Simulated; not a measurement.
The numbers below are computed, except where a source is named.
The mendelevium ion Md32+, configuration [Xe] 4f14 5d1.

Code: a radial shooting solver on a logarithmic mesh with Libxc functionals. Model: scalar-relativistic Kohn-Sham, PBE, spin-polarised, spherical densities, finite nucleus; open shells are filled with parallel spins first (spin-orbit coupling, left out, can overturn this in heavy ions); Fermi nuclear charge, rms radius 5.89 fm (estimated from 0.836 A^(1/3) + 0.57 fm).

Energy parts (hartree):
part                       energy
total                 -35161.0429
kinetic                43302.3830
electron-nucleus      -88256.7653
Hartree                10314.0057
exchange-correlation    -520.6662

Orbitals (lengths in bohr, moments of r in powers of bohr; r(90%) holds 90 % of the orbital's charge):
orbital  occ.  eigenvalue (hartree)  r(90%)
1s up       1             -5409.034  0.0221
1s down     1             -5409.034  0.0221
2s up       1             -1078.492  0.0777
2s down     1             -1078.478  0.0777
2p up       3             -870.0383  0.0779
2p down     3             -870.0256  0.0779
3s up       1             -306.1782   0.188
3s down     1             -306.1719   0.188
3p up       3             -249.4598   0.201
3p down     3             -249.4530   0.201
3d up       5             -207.2986   0.190
3d down     5             -207.2876   0.190
4s up       1             -106.8271   0.390
4s down     1             -106.8140   0.390
4p up       3             -88.20598   0.428
4p down     3             -88.19367   0.428
4d up       5             -72.03395   0.450
4d down     5             -72.01890   0.450
4f up       7             -55.93494   0.445
4f down     7             -55.91944   0.445
5s up       1             -48.64767   0.734
5s down     1             -48.57735   0.734
5p up       3             -41.94776   0.809
5p down     3             -41.86669   0.809
5d up       1             -35.55935   0.879
5d down     0             -35.47588   0.879
6s up       0             -27.93802    1.22
6s down     0             -27.88757    1.22
6p up       0             -24.88702    1.32
6p down     0             -24.84063    1.32

The highest occupied level is 5d up at -967.62 eV. For comparison, the ionisation energy in NIST's Atomic Spectra Database is 994 eV (theoretical). In exact Kohn-Sham theory the highest level is minus the ionisation energy, but local and semilocal functionals leave it too shallow, through self-interaction and a potential that decays too fast; potentials with the right tail come closer. Summed over all electrons, <r^2> = 6.879 bohr^2, which gives a Langevin (diamagnetic) susceptibility term of -5.45 x 10^-6 cm^3/mol. The density falls to 0.001 e/bohr^3 at r = 1.37 bohr. The electron density at the nucleus is 1.496e+07 e/bohr^3 (large components only).

Cost: the run behind this took 0.29 s on one thread (processor not recorded).
